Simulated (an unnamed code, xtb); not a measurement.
**Ranking isomers of C3H6BF**

3 gas-phase structures of C3H6BF, from a drawn sample of its isomers (lower ones may exist). Each was relaxed with GFN2-xTB:

A. `BC1(F)CC1`, a singlet
B. `B[C@@H]1C[C@@H]1F`, a singlet
C. `B[C@@H]1C[C@H]1F`, a singlet

Question: Estimate their order in r2SCAN-D4/def2-SVP//GFN2-xTB energy at these geometries, lowest first.

Answer: Calculated order at r2SCAN-D4/def2-SVP//GFN2-xTB: A (0.0), C (2.1), B (2.1) kJ/mol. Less than 1 kcal/mol parts A and C; C and B, so the order within those pairs means little.

Energies above the lowest of each column, in kJ/mol; the last columns are at r2SCAN-D4/def2-SVP geometries:

| structure | GFN2-xTB | HF/STO-3G | r2SCAN-D4/def2-SVP//GFN2-xTB | r2SCAN-D4/def2-SVP | CCSD(T)/def2-SVP + ΔMP2/def2-TZVPP |
| --- | --- | --- | --- | --- | --- |
| A | 0.0 | 2.6 | 0.0 | 0.0 | 0.0 |
| C | 3.9 | 0.0 | 2.1 | 1.9 | 1.0 |
| B | 6.1 | 0.4 | 2.1 | 0.6 | 0.9 |

CCSD(T)/def2-SVP + ΔMP2/def2-TZVPP has A and B and C within 1 kcal/mol of each other at the bottom, and every level picks one of them. CCSD(T)/def2-SVP + ΔMP2/def2-TZVPP orders those it was run on as A (0.0), B (0.9), C (1.0) kJ/mol. Less than 1 kcal/mol parts A and B; B and C, so the order within those pairs means little. Flexible structures stand in one conformer each, not always the lowest. ΔMP2 is the change of the MP2 energy from the smaller to the larger basis.

Programs: unnamed code, xtb 6.7.1.

Wall time of the runs with 11 atoms in the input: unnamed code (18 runs), 0.1 to 56 s each. They ran on 2 threads of Intel Xeon 6975P-C (Granite Rapids). The times give a sense of scale. The hosts were shared with other jobs. The unnamed code was a development build.
